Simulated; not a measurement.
Results of a calculation; reference values are marked as such.
Md40+, configuration [Kr] 4d10 4f14 5s1.

Level of theory: non-relativistic Kohn-Sham, LB94 model potential, spin-polarised, spherical densities, point nucleus; open shells are filled with parallel spins first (spin-orbit coupling, left out, can overturn this in heavy ions); relativity is left out, which matters for an element this heavy (a radial shooting solver on a logarithmic mesh with Libxc functionals).

Energy parts (eV):
kinetic: 850401.59
electron-nucleus: -1927546.17
Hartree: 239745.59
(The LB94 potential has no energy functional, so no total or exchange-correlation energy is given.)

Orbitals (lengths in bohr, moments of r in powers of bohr):
orbital,occ.,eigenvalue (eV),<r^4>,<r>,<r^2>,<1/r>
1s up,1,-123622.9,2.241e-07,0.01495,0.0002985,100.5
1s down,1,-123622.2,2.241e-07,0.01495,0.0002985,100.5
2s up,1,-23015.97,0.00003443,0.06231,0.004545,23.94
2s down,1,-23015.64,0.00003443,0.06231,0.004545,23.94
2p up,3,-22394.06,0.00002119,0.05247,0.003326,24.00
2p down,3,-22393.80,0.00002119,0.05247,0.003326,24.00
3s up,1,-6984.411,0.001062,0.1536,0.02685,9.531
3s down,1,-6984.121,0.001062,0.1536,0.02685,9.531
3p up,3,-6672.177,0.0009105,0.1453,0.02436,9.508
3p down,3,-6671.919,0.0009105,0.1453,0.02436,9.508
3d up,5,-6088.251,0.0005668,0.1253,0.01823,9.473
3d down,5,-6088.020,0.0005668,0.1253,0.01823,9.473
4s up,1,-2793.033,0.01817,0.3190,0.1142,4.448
4s down,1,-2793.244,0.01823,0.3193,0.1143,4.445
4p up,3,-2642.781,0.01809,0.3162,0.1129,4.388
4p down,3,-2643.023,0.01815,0.3164,0.1130,4.384
4d up,5,-2361.976,0.01730,0.3073,0.1079,4.270
4d down,5,-2362.233,0.01737,0.3076,0.1081,4.267
4f up,7,-1972.019,0.01413,0.2846,0.09286,4.095
4f down,7,-1972.189,0.01421,0.2848,0.09307,4.092
5s up,1,-1495.310,0.1784,0.5729,0.3653,2.447
5s down,0,-1499.091,0.1780,0.5726,0.3649,2.449

The highest occupied level is 5s up at -1495.3 eV. The configuration is held as typed, so some empty levels lie below it. The electron density at the nucleus is 7.459e+05 e/bohr^3. Spin moment in Bohr magnetons: 1. The spin density at the nucleus is 936.0 e/bohr^3 (1s 2.5, 2s 0.4, 3s 0.2, 4s 3.5, 5s 929.3). Summed over all electrons, <r^2> = 4.065 bohr^2, which gives a Langevin (diamagnetic) susceptibility term of -3.22 x 10^-6 cm^3/mol.

The run behind this took 0.17 s of wall time on one thread (processor not recorded).
